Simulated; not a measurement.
W69+, 5 electrons, occupied as 1s1.5 2s2 2p1 3s0.5 (fractional occupations, a model configuration). Calculated with a radial shooting solver on a logarithmic mesh with Libxc functionals: Dirac Kohn-Sham, RPBE, spin-unpolarised, spherical densities, point nucleus; open shells fill j = l - 1/2 first.

Unscreened Slater integrals over Kohn-Sham orbitals (eV). Large and small components are both included. Empty in this configuration: 2p3/2.

integral          value
F0(3s1/2,3s1/2)  141.13
F0(3s1/2,2p1/2)  187.85
G1(3s1/2,2p1/2)  19.954
F0(3s1/2,2s1/2)  181.47
G0(3s1/2,2s1/2)  17.597
F0(3s1/2,1s1/2)  218.82
G0(3s1/2,1s1/2)  14.737
F0(3s1/2,2p3/2)  183.86
G1(3s1/2,2p3/2)  19.403
F0(2p1/2,2p1/2)  411.82
F0(2p1/2,2s1/2)  363.55
G1(2p1/2,2s1/2)  186.24
F0(2p1/2,1s1/2)  568.09
G1(2p1/2,1s1/2)  101.22
F0(2p1/2,2p3/2)  386.30
G2(2p1/2,2p3/2)  170.05
F0(2s1/2,2s1/2)  334.92
F0(2s1/2,1s1/2)  482.67
G0(2s1/2,1s1/2)  58.644
F0(2s1/2,2p3/2)  346.35
G1(2s1/2,2p3/2)  193.63
F0(1s1/2,1s1/2)  1418.1
F0(1s1/2,2p3/2)  495.09
G1(1s1/2,2p3/2)  89.591
F0(2p3/2,2p3/2)  365.96
F2(2p3/2,2p3/2)  175.26

Run time: the calculation behind this needed 0.04 s on one thread (processor not recorded).
